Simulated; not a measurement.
**Counterpoise correction, worked out**

The pair of CO (SMILES [C-]#[O+], atoms 1–2) and BF₃ (SMILES FB(F)F, atoms 3–6), both closed shells, in one local arrangement (a lower one may exist), relaxed at PBE0-D4/def2-TZVP:

C1  (-0.058, 0.158, -2.844)
O2  (-0.034, 0.095, -1.722)
F3  (-1.126, -0.696, 1.131)
B4  (0.023, -0.063, 1.134)
F5  (1.145, -0.740, 1.085)
F6  (0.050, 1.246, 1.216)
(Å)

Basis: def2-TZVPPD; cores frozen in the correlated methods.

CCSD(T) total energies in eV:

| system | geometry | basis functions | energy |
| --- | --- | --- | --- |
| pair | pair | all | -11901.49190 |
| CO | as in the pair | all (partner as ghosts) | -3079.25791 |
| BF₃ | as in the pair | all (partner as ghosts) | -8822.17835 |
| CO | as in the pair | its own | -3079.24888 |
| BF₃ | as in the pair | its own | -8822.16364 |
| CO | free (PBE0-D4 minimum) | its own | -3079.24783 |
| BF₃ | free (PBE0-D4 minimum) | its own | -8822.16408 |

Q: Work out the interaction energy with and without the counterpoise correction, the superposition error, and the binding energy from the relaxed fragments.

A: Without correction: -11901.49190 − (-3079.24888) − (-8822.16364) = -0.07938 eV.
With correction (each fragment in the whole basis): -11901.49190 − (-3079.25791) − (-8822.17835) = -0.05564 eV = -1.28 kcal/mol.
The superposition error is the difference, 0.02374 eV, 30 % of the uncorrected value: each fragment borrows its partner's functions.
Deformation from the free shapes: -0.00105 eV for CO and 0.00044 eV for BF₃ (a small negative value is possible, since the free shapes are minima of another method).
Binding energy from relaxed fragments: -0.05564 + (-0.00105) + 0.00044 = -0.05625 eV = -1.30 kcal/mol (electronic, without zero-point energy; negative means bound). For comparison, the corrected interaction energy by CCSD(T) at an estimated basis limit (MP2 extrapolated from triple and quadruple zeta, plus CCSD(T) − MP2 in triple zeta) is -0.063 eV; triple zeta with the correction binds less.

The T1 diagnostic stays at or below 0.020.

For scale, one of the runs: CCSD(T)/def2-TZVPPD, 234 basis functions, launched by `dft run in.yaml --threads 4 --pin off --events-out ev --progress --plain --max-ram 9574MiB`. Hardware: 4 CPU threads of an Arm Neoverse V1, shared host. Wall time 2.6 min; peak host memory 4.8 GiB.
